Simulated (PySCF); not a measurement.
Ranking problems on computed properties.

All species are isolated and taken at one optimised geometry, non-relativistic unless stated; the electronic structure was computed with PySCF and density fitting.

The conformers computed, where there is a choice (atom-mapped SMILES and torsion angles):
- `[CH2:1]=[CH:2][O:3][SiH2:4][CH:5]=[O:6]`: C1–C2–O3–Si4 180°, C2–O3–Si4–C5 180°, O3–Si4–C5–O6 180°
- `[O:1]=[CH:2][C@H:3]1[CH2:4][SiH2:5][O:6]1`: O1–C2–C3–C4 93°
- `[CH2:1]=[C:2]1[CH2:3][Si@@H:4]([OH:5])[O:6]1`: H–O5–Si4–C3 56°
- `[CH:1]#[C:2][Si@H:3]([OH:4])[O:5][CH3:6]`: C2–Si3–O5–C6 -57°, H–O4–Si3–C2 -90°

The conformers of `O[Si@H]1C=CCN1` aren't listed.

Task: Rank by lowest singlet excitation, lowest first (TDDFT CAM-B3LYP/def2-SVPD at GFN2-xTB geometries).
A. `O=C[C@H]1C[SiH2]O1`
B. `CC1=CO[SiH2]O1`
C. `C[C@H]1OC(=O)[SiH2]1`
D. `C=C1C[Si@@H](O)O1`
E. `O[Si@H]1C=CCN1`
F. `O([SiH2]C=O)C=C`

Result: F (3.21 eV), A (4.19 eV), C (4.86 eV), B (5.17 eV), E (6.00 eV), D (6.34 eV).

Task: Rank by electronic spatial extent ⟨r²⟩ about the centre of nuclear charge, lowest first (CAM-B3LYP/def2-SVPD at GFN2-xTB geometries).
A. `[SiH2]1OC=C(C)O1`
B. `C=CO[SiH2]C=O`
C. `O=C[C@H]1C[SiH2]O1`
D. `C=C1C[Si@@H](O)O1`
E. `C#C[Si@H](O)OC`

Result: A (653 bohr²), D (705 bohr²), C (731 bohr²), E (784 bohr²), B (1004 bohr²).

Task: By how much do the two ends of that ranking differ?

Result: By 351 bohr², between `C=CO[SiH2]C=O` and `CC1=CO[SiH2]O1`.

Task: Rank by lowest triplet excitation (Tamm–Dancoff), highest first (TDA CAM-B3LYP/def2-SVPD at GFN2-xTB geometries).
A. `C#C[Si@H](O)OC`
B. `CC1=CO[SiH2]O1`
C. `O[Si@H]1C=CCN1`
D. `O=C1[SiH2][C@H](O1)C`
E. `O=C[C@H]1C[SiH2]O1`

Result: A (5.06 eV), C (4.40 eV), D (4.19 eV), B (4.07 eV), E (3.61 eV).

Task: By how much do the two ends of that ranking differ?

Result: By 1.45 eV, between `C#C[Si@H](O)OC` and `O=C[C@H]1C[SiH2]O1`.

Task: Rank by HOMO–LUMO gap, lowest first (CAM-B3LYP/def2-SVPD at GFN2-xTB geometries).
A. `C=CO[SiH2]C=O`
B. `O[Si@H]1C=CCN1`
C. `CC1=CO[SiH2]O1`
D. `CO[Si@H](C#C)O`
E. `O=C[C@H]1C[SiH2]O1`

Result: A (8.04 eV), C (8.27 eV), E (8.86 eV), B (9.17 eV), D (10.52 eV).

Task: By how much do the two ends of that ranking differ?

Result: By 2.48 eV, between `C#C[Si@H](O)OC` and `C=CO[SiH2]C=O`.

Task: Rank by dipole moment, lowest first (CAM-B3LYP/def2-SVPD at GFN2-xTB geometries).
A. `O=C[C@H]1C[SiH2]O1`
B. `C=C1C[Si@@H](O)O1`
C. `C[C@H]1OC(=O)[SiH2]1`
D. `C=CO[SiH2]C=O`

Result: B (1.74 D), D (2.72 D), A (3.41 D), C (4.85 D).

Task: Give the two extremes of that set in atomic units.

Result: `C=C1C[Si@@H](O)O1`: 0.69 au; `C[C@H]1OC(=O)[SiH2]1`: 1.91 au.

Task: Rank by static isotropic polarisability, lowest first (CAM-B3LYP/def2-SVPD at GFN2-xTB geometries).
A. `C=CO[SiH2]C=O`
B. `C#C[Si@H](O)OC`
C. `O[Si@H]1C=CCN1`
D. `CC1=CO[SiH2]O1`

Result: D (62.4 au), B (64.5 au), C (67.8 au), A (70.1 au).

Task: By how much do the two ends of that ranking differ?

Result: By 7.7 au, between `C=CO[SiH2]C=O` and `CC1=CO[SiH2]O1`.

Time and hardware: 7 timed runs behind this (TDDFT CAM-B3LYP/def2-SVPD; inputs of 12 to 13 atoms) needed 28 to 48 s of wall time each (median 31 s), on one thread of Arm Neoverse N1 or Arm Neoverse V1. The hosts were shared with other jobs, which can slow a run.
